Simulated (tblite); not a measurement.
All values are computed: GFN2-xTB (tblite) harmonic vibrations without scaling, gas phase. The method is semi-empirical: single wavenumbers can be off by several per cent or more. Modes of hydrogen on phosphorus can be 10 to 20 % off. One conformer each. Thermal functions are those of the rigid rotor and harmonic oscillator, without mixing of conformers.

Problem. Order these by their ideal-gas entropy at 500 K and 1 bar, highest first (cal/(mol K)).
A. `O=[PH]1C=C1`
B. `C=Cc1pcnn1C(C)C`
C. `C=C[C@](C)(C(=O)F)C(C)C`
D. `CC[C@@H]1CCC(=O)C[C@H]1F`
E. `CC(C)[C@@H](F)[C@H](F)C(=O)Cl`
F. `[H]/N=C(\C=C)C(F)F`

Solution. C (135.6), E (133.2), B (129.9), D (125.9), F (101.0), A (77.8).

| SMILES | atoms | mass (u) | symmetry number | modes under 300 cm⁻¹ | ZPE (kcal/mol) | S translation (cal/(mol K)) | S rotation | S vibration | S | Cp |
| --- | --- | --- | --- | --- | --- | --- | --- | --- | --- | --- |
| C=C[C@](C)(C(=O)F)C(C)C | 23 | 144.10 | 1 | 9 | 120.4 | 43.4 | 31.1 | 61.1 | 135.6 | 67.1 |
| CC(C)[C@@H](F)[C@H](F)C(=O)Cl | 19 | 170.03 | 1 | 9 | 89.2 | 43.9 | 31.8 | 57.5 | 133.2 | 59.7 |
| C=Cc1pcnn1C(C)C | 21 | 154.07 | 1 | 8 | 106.1 | 43.6 | 31.5 | 54.8 | 129.9 | 62.7 |
| CC[C@@H]1CCC(=O)C[C@H]1F | 23 | 144.10 | 1 | 7 | 123.0 | 43.4 | 31.4 | 51.0 | 125.9 | 64.0 |
| [H]/N=C(\C=C)C(F)F | 12 | 105.04 | 1 | 4 | 52.8 | 42.5 | 29.0 | 29.6 | 101.0 | 38.5 |
| O=[PH]1C=C1 | 7 | 73.99 | 1 | 0 | 26.5 | 41.4 | 25.5 | 10.9 | 77.8 | 23.3 |

Entropies and Cp are for 500 K and 1 bar.

Time and hardware: 4 of the runs behind this (GFN2-xTB harmonic vibrations; inputs of 12 to 23 atoms) took 0.25 to 6.9 s of wall time each, on one thread of various Arm Neoverse and Intel Xeon processors. The hosts were shared, so the times are rough.
